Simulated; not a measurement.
Basis-set extrapolation for `C=C(C)C(=O)OC1CCCCO1` (PBE0-D4/def2-TZVP geometry, frozen core). Multiplicity 1, RHF reference.

```
                      def2-TZVPP   def2-QZVPP
                 HF  -573.776801  -573.802196
    MP2 correlation    -2.184040    -2.334203
CCSD(T) correlation    -2.350676      not run
```

Energies in hartree. Use E(X) = E(∞) + A·exp(−7.88·√X) for Hartree–Fock and E(X) = E(∞) + B·X^(−2.97) for correlation, with X = 3 and 4, and add CCSD(T) minus MP2 of the smaller set to the MP2 limit.

Problem. What is the CCSD(T) energy at the basis-set limit?

Solution. HF limit: -573.802196 + (-0.025395) × 0.13774 = -573.80569. MP2 limit: -2.334203 + (-0.150163) × 0.74074 = -2.44543. Higher-order term: -2.350676 − (-2.184040) = -0.16664. Total: -576.41776 hartree, 7.90 eV below CCSD(T)/def2-TZVPP.

Wall times of runs on this molecule (26 atoms): PBE0-D4/def2-TZVPP single point, 4.1 s; CCSD(T)/def2-TZVPP single point, 5.5 min. They ran on one NVIDIA H100 GPU, with 6 threads (processor not recorded). Some GPUs were shared, and the program was a development build.
